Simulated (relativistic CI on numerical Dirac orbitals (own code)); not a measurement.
Radial parameters of Md L

Method of calculation: Dirac-Coulomb-Breit CI, separate exchange-only KLI orbitals for each configuration, a model potential for QED, unscaled Slater integrals (own radial code, finite nucleus).

Slater integrals F^k, G^k are unscaled and averaged over j, outside the closed core [Ar] 3d10 4p6 4d10; ζ comes from projecting the Hamiltonian with its Breit term on Σ l·s of the shell.

- 4s2 4f6: F^2(4f,4f) = 397490, F^4(4f,4f) = 260610, F^6(4f,4f) = 191090, ζ(4f) = 54791 cm⁻¹; <r>(4f) = 0.2674, <r^2>(4f) = 0.08126 (bohr units).
- 4s2 4f5 5s: F^2(4f,4f) = 399890, F^4(4f,4f) = 262270, F^6(4f,4f) = 192340, ζ(4f) = 55558, G^3(4f,5s) = 53051 cm⁻¹; <r>(4f) = 0.266, <r^2>(4f) = 0.08041, <r>(5s) = 0.4732, <r^2>(5s) = 0.2504 (bohr units).
- 4s2 4f5 5p: F^2(4f,4f) = 400080, F^4(4f,4f) = 262420, F^6(4f,4f) = 192450, ζ(4f) = 55639, F^2(4f,5p) = 162300, G^2(4f,5p) = 45798, G^4(4f,5p) = 44610, ζ(5p) = 917750 cm⁻¹; <r>(4f) = 0.2659, <r^2>(4f) = 0.08034, <r>(5p) = 0.505, <r^2>(5p) = 0.2865 (bohr units).

Averages of the first 5 configurations, taken without configuration mixing, which lowers the lowest level and can move excited configurations by several eV; other configurations of the list can lie among them:

| Configuration | Parity | States | Average energy above the lowest level (eV) |
| --- | --- | --- | --- |
| 4s2 4f6 | even | 3003 | 97.0 |
| 4s2 4f5 5s | odd | 4004 | 567.9 |
| 4s2 4f5 5p | even | 12012 | 773.0 |
| 4s 4f7 | odd | 6864 | 1521.5 |
| 4s2 4f5 6s | odd | 4004 | 1365.2 |

The calculation behind this took 1.6 s (wall time) on one thread (processor not recorded).
